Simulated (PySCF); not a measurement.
Predicted microwave data (PBE0-D3(BJ)/def2-SVP geometry optimisation, gas phase (PySCF)) for one isomer of C4H8FNSi2:

```
Rotational constants : A = 1579, B = 1352, C = 1117 MHz
Dipole components    : |μa| = 1.70 D, |μb| = 0.24 D, |μc| = 1.42 D
Inertial defect      : -241.38 u·Å²
κ                    : 0.02
```

Question: Which structure is it? (One computed conformer of each.)
A. `[CH:1]#[C:2][Si@@H:3]1[CH2:4][C@@H:5]([F:6])[SiH2:7][NH:8]1` with C2–Si3–C4–C5 -87°, Si3–C4–C5–F6 -164°, C4–C5–Si7–N8 31°, C5–Si7–N8–Si3 -9°
B. `[N:1]#[C:2][C@@H:3]1[CH2:4][SiH2:5][SiH2:6][C@H:7]1[F:8]` with C2–C3–C4–Si5 -70°, C3–C4–Si5–Si6 -26°, C4–Si5–Si6–C7 -1°, Si5–Si6–C7–F8 -88°
C. `[N:1]#[C:2][Si@@H:3]1[SiH2:4][CH2:5][CH2:6][C@H:7]1[F:8]` with C2–Si3–Si4–C5 -108°, Si3–Si4–C5–C6 25°, Si4–C5–C6–C7 -52°, C5–C6–C7–F8 -61°
D. `[N:1]#[C:2][C@@H:3]1[SiH2:4][SiH2:5][CH2:6][C@@H:7]1[F:8]` with C2–C3–Si4–Si5 -155°, C3–Si4–Si5–C6 2°, Si4–Si5–C6–C7 26°, Si5–C6–C7–F8 62°

Answer: B. It is N#C[C@@H]1C[SiH2][SiH2][C@H]1F, an asymmetric top, point group C1. The candidates at the same level (rigid rotor, commonest isotopes):

| SMILES | A (MHz) | B (MHz) | C (MHz) | μa (D) | μb (D) | μc (D) | Δ (u·Å²) | point group | rotor |
| --- | --- | --- | --- | --- | --- | --- | --- | --- | --- |
| N#C[C@@H]1C[SiH2][SiH2][C@H]1F | 1579 | 1352 | 1117 | 1.70 | 0.24 | 1.42 | -241.38 | C1 | asymmetric top |
| C#C[Si@@H]1C[C@@H](F)[SiH2]N1 | 2303 | 957.9 | 816.7 | 1.95 | 1.01 | 0.34 | -128.18 | C1 | asymmetric top |
| N#C[Si@@H]1[SiH2]CC[C@H]1F | 1815 | 1152 | 915.5 | 2.95 | 0.55 | 0.00 | -165.13 | C1 | asymmetric top |
| N#C[C@@H]1[SiH2][SiH2]C[C@@H]1F | 2404 | 1106 | 890.6 | 4.17 | 0.28 | 2.38 | -99.58 | C1 | asymmetric top |

`N#C[C@@H]1[SiH2][SiH2]C[C@@H]1F` has A 52 % too high; `N#C[Si@@H]1[SiH2]CC[C@H]1F` has C 18 % too low; `C#C[Si@@H]1C[C@@H](F)[SiH2]N1` has A 46 % too high. No structure here is proved a minimum.

Timing: 4 timed runs behind this (PBE0-D3(BJ)/def2-SVP geometry optimisation; inputs of 16 atoms) needed 58 to 74 s of wall time each, on one thread of Intel Xeon 6975P-C (where recorded). Some hosts were shared with other jobs.
